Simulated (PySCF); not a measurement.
Metal–ligand bonds in Cd(OH)1–Y. Gas-phase values, no solvent. One relaxed conformer stands for each flexible species; it need not be the lowest. Multiplicities are imposed; where one is given, others were not computed. Strings in code marks are SMILES.

Computed with TPSSh-D3(BJ)/def2-TZVP // TPSS-D3(BJ)/def2-SVP run with PySCF. All candidates: neutral, multiplicity 1. 

```
Quantity         Result
-------------  --------
LUMO           -0.94 eV
HOMO           -6.67 eV
HOMO–LUMO gap   5.73 eV
```

**Question.** Identify which member has these values.
(A) [Cd(OH)(N(CH3)2)]
(B) [Cd(OH)(CH3)]
(C) [Cd(OH)(Cl)]
(D) [Cd(OH)2]

**Answer.** B, [Cd(OH)(CH3)]. The others give [Cd(OH)2]: -1.90 eV, -7.15 eV, 5.26 eV; [Cd(OH)(Cl)]: -2.33 eV, -7.47 eV, 5.14 eV; [Cd(OH)(N(CH3)2)]: -1.41 eV, -5.11 eV, 3.71 eV
